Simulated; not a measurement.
The numbers below are computed, except where a source is named.
Rn3+, 83 electrons, occupied as [Xe] 4f14 5d9 6s2 6p3 5f1 (not the ground configuration).

Level of theory: scalar-relativistic Kohn-Sham, BLYP, spin-polarised, spherical densities, finite nucleus; open shells are filled with parallel spins first (spin-orbit coupling, left out, can overturn this in heavy ions); Fermi nuclear charge, rms radius 5.6915 fm (a radial shooting solver on a logarithmic mesh with Libxc functionals).

Energy parts (eV):
part                       energy
total                  -640665.32
kinetic                 734152.81
electron-nucleus      -1603793.79
Hartree                 240383.82
exchange-correlation    -11408.16

Orbitals (lengths in bohr, moments of r in powers of bohr; r(max) is where P^2 peaks):
orbital  occ.  eigenvalue (eV)    r(max)      <r^2>
1s up       1        -98600.07  0.009128  0.0003153
1s down     1        -98599.98  0.009128  0.0003153
2s up       1        -17989.14   0.05343   0.004752
2s down     1        -17988.95   0.05343   0.004752
2p up       3        -15267.42   0.04490   0.004118
2p down     3        -15267.23   0.04490   0.004118
3s up       1        -4441.014    0.1508    0.03048
3s down     1        -4440.863    0.1508    0.03048
3p up       3        -3671.021    0.1519    0.03196
3p down     3        -3670.855    0.1519    0.03196
3d up       5        -2931.408    0.1239    0.02651
3d down     5        -2931.211    0.1239    0.02651
4s up       1        -1087.733    0.3374     0.1435
4s down     1        -1087.468    0.3375     0.1435
4p up       3        -835.4754    0.3576     0.1654
4p down     3        -835.2196    0.3576     0.1654
4d up       5        -557.8303    0.3621     0.1831
4d down     5        -557.5415    0.3621     0.1831
4f up       7        -255.1689    0.3205     0.1960
4f down     7        -254.8319    0.3206     0.1957
5s up       1        -239.3358    0.7188     0.6574
5s down     1        -238.2111    0.7183     0.6560
5p up       3        -165.2138    0.7987     0.8428
5p down     3        -163.9277    0.7982     0.8398
5d up       5         -82.7382    0.9287      1.277
5d down     4         -81.1544    0.9273      1.263
5f up       1         -17.3520     1.607      5.595
5f down     0         -15.2206     1.578      6.422
6s up       1         -54.3602     1.598      3.388
6s down     1         -51.7408     1.587      3.389
6p up       3         -37.3003     1.903      4.926
6p down     0         -34.7031     1.903      5.092

The highest occupied level is 5f up at -17.352 eV. The configuration is held as typed, so some empty levels lie below it. Summed over all electrons, <r^2> = 51.35 bohr^2, which gives a Langevin (diamagnetic) susceptibility term of -40.7 x 10^-6 cm^3/mol. The electron density at the nucleus is 4.096e+06 e/bohr^3 (large components only). The density falls to 0.001 e/bohr^3 at r = 3.88 bohr. The spin density at the nucleus is -22.75 e/bohr^3 (1s -2.42, 2s -1.38, 3s 0.35, 4s 3.12, 5s -11.42, 6s -11.01). Spin moment in Bohr magnetons: 5.

The run behind this needed 0.32 s of wall time on one thread (processor not recorded).
